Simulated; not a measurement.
Species: Bh13+. Configuration: [Ne] 3s2 3p5 3d10 4s2 4p6 4d10 4f14 5s2 5p6 5d10 5f9 6s2 6p6 (not the ground configuration). Method: non-relativistic Kohn-Sham, PBE, spin-unpolarised, spherical densities, point nucleus; relativity is left out, which matters for an element this heavy; computed with a radial shooting solver on a logarithmic mesh with Libxc functionals.

Unscreened Slater integrals over Kohn-Sham orbitals (cm^-1).

integral,value
"F0(6p,6p)",166750
"F2(6p,6p)",92473
"F0(6p,6s)",170700
"G1(6p,6s)",119840
"F0(6p,5f)",196240
"F2(6p,5f)",76329
"G2(6p,5f)",27379
"G4(6p,5f)",24051
"F0(6p,5d)",200330
"F2(6p,5d)",70507
"G1(6p,5d)",17645
"G3(6p,5d)",18305
"F0(6s,6s)",175070
"F0(6s,5f)",203850
"G3(6s,5f)",29997
"F0(6s,5d)",208400
"G2(6s,5d)",21451
"F0(5f,5f)",281720
"F2(5f,5f)",145910
"F4(5f,5f)",98348
"F6(5f,5f)",73560
"F0(5f,5d)",296290
"F2(5f,5d)",153730
"F4(5f,5d)",104070
"G1(5f,5d)",190930
"G3(5f,5d)",121650
"G5(5f,5d)",88281
"F0(5d,5d)",313820
"F2(5d,5d)",166600
"F4(5d,5d)",114660

Derived for the open shells (J is the average intra-shell exchange parameter used in DFT+U). 5f: F4/F2 = 0.674, F6/F2 = 0.504, J = (286 F2 + 195 F4 + 250 F6)/6435 = 12320 cm^-1.

Timing: the run behind this took 0.18 s of wall time on one thread (processor not recorded).
